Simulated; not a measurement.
Correlation energies from several functionals, in hartree. Species: Lu+ [Xe] 4f14 6s2; Cd+ [Kr] 4d10 5s1; Mc [Rn] 5f14 6d10 7s2 7p3. Method: non-relativistic Kohn-Sham, exchange-only PBE, spin-polarised, spherical densities, point nucleus; computed with a radial shooting solver on a logarithmic mesh with Libxc functionals. Every spin shell is full or empty, so the densities are truly spherical. Functionals are evaluated on that one density, not self-consistently.

functional      Lu+      Cd+       Mc
PW92        -7.1814  -4.5050  -12.514
Wigner      -3.7773  -2.5018  -6.1763
PBE         -4.1634  -2.5071  -7.6146
LYP         -3.7657  -2.3914  -6.3883
AM05        -6.7461  -4.1951  -11.882
revTPSS     -4.2034  -2.5376  -7.6595
SCAN        -4.2329  -2.5038  -7.6662
Tao-Mo      -4.0651  -2.4209  -7.4813

Run times: 3 timed runs behind this needed 0.31 to 0.55 s of wall time each, on one thread (processor not recorded).
